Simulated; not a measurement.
Candidate structures and what became of them. [WF4(OH)]+, drawn as [OH][W+]([F])([F])([F])[F]. Multiplicity 1 throughout.

Atoms are numbered as in this geometry, which each start damages in one way:

```xyz
7

W     -0.1559    -0.3208    -0.0076
F      1.4002    -1.1978    -0.3239
F     -0.7324    -0.1411     1.7048
F     -1.2316     0.1342    -1.3976
F     -0.9744    -1.9177    -0.0180
O      0.6362     1.2825     0.0090
H      1.0580     2.1606     0.0332
```
Charge +1, spin multiplicity 1.

Level of theory: PBE0/def2-TZVP with def2 ECPs, restricted.

|  | start | first stationary point | final structure | point group | ΔE (kcal/mol) |
|---|---|---|---|---|---|
| A | every atom displaced at random, sigma 0.10 A | minimum | same bonds | C3v | 0.0 |
| B | positions of W1 and F2 exchanged | very flat minimum | same bonds; against D: O–W 1.75 against 1.79 Å; sorted bond angles differing by up to 71° | C2v | 0.6 |
| C | positions of F5 and O6 exchanged | minimum | lost O–H; formed F–H (bonds: 1 F–H, 4 F–W, 1 O–W) | Cs | 3.0 |
| D | bond W1-F5 stretched by 0.9 A | minimum | same bonds | C3v | 0.0 |
| E | every atom displaced at random, sigma 0.20 A | minimum | same bonds | C3v | 0.0 |

ΔE is the electronic energy of the final structure above the lowest one found. Bonds are judged by distance (1.2 times the sum of covalent radii, 1.32 for bridging hydrogen, 1.5 where pieces are held stiffly; atoms across a flat four-ring of two O, N, S or halogen bridges, and doubly bridged s-block atoms, are not joined). These are local relaxations, not a global search.
Spin–orbit coupling is left out, which matters for heavy atoms.
